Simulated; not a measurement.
Q: The mean radii <r> (bohr) of the occupied orbitals of an atom or ion are listed with their occupations. Method: scalar-relativistic Kohn-Sham, PBE, spin-polarised, spherical densities, finite nucleus; Fermi nuclear charge, rms radius of each element as measured or else 0.836 A^(1/3) + 0.57 fm; computed with a radial shooting solver on a logarithmic mesh with Libxc functionals.

| orbital | occ. | <r> |
|---|---|---|
| 1s up | 1 | 0.01301 |
| 1s down | 1 | 0.01301 |
| 2s up | 1 | 0.05460 |
| 2s down | 1 | 0.05460 |
| 2p up | 3 | 0.05131 |
| 2p down | 3 | 0.05131 |
| 3s up | 1 | 0.1409 |
| 3s down | 1 | 0.1409 |
| 3p up | 3 | 0.1459 |
| 3p down | 3 | 0.1459 |
| 3d up | 5 | 0.1329 |
| 3d down | 5 | 0.1329 |
| 4s up | 1 | 0.3041 |
| 4s down | 1 | 0.3041 |
| 4p up | 3 | 0.3288 |
| 4p down | 3 | 0.3288 |
| 4d up | 5 | 0.3406 |
| 4d down | 5 | 0.3405 |
| 4f up | 7 | 0.3339 |
| 4f down | 7 | 0.3338 |
| 5s up | 1 | 0.6272 |
| 5s down | 1 | 0.6255 |
| 5p up | 3 | 0.7078 |
| 5p down | 3 | 0.7053 |
| 5d up | 5 | 0.8260 |
| 5d down | 5 | 0.8228 |
| 6s up | 1 | 1.383 |
| 6s down | 1 | 1.397 |
| 6p up | 3 | 1.731 |
| 6p down | 3 | 1.763 |
| 5f up | 7 | 1.325 |
| 7s up | 1 | 3.667 |

Name the element and its charge. Open shells, if any, are filled with parallel spins first.

A: Z = 95, americium, charge +1: Am+ in [Rn] 5f7 7s1. The 1s radius gives Z: for a bare nucleus <r> = (2 gamma + 1)/(2Z) with gamma = sqrt(1 - (Z/c)^2), 0.01285 bohr for Z = 95, and screening makes it slightly larger (0.01301 here). The occupations add up to 94, and the charge is Z minus that.

Timing: the calculation behind this needed 0.41 s on one thread (processor not recorded).
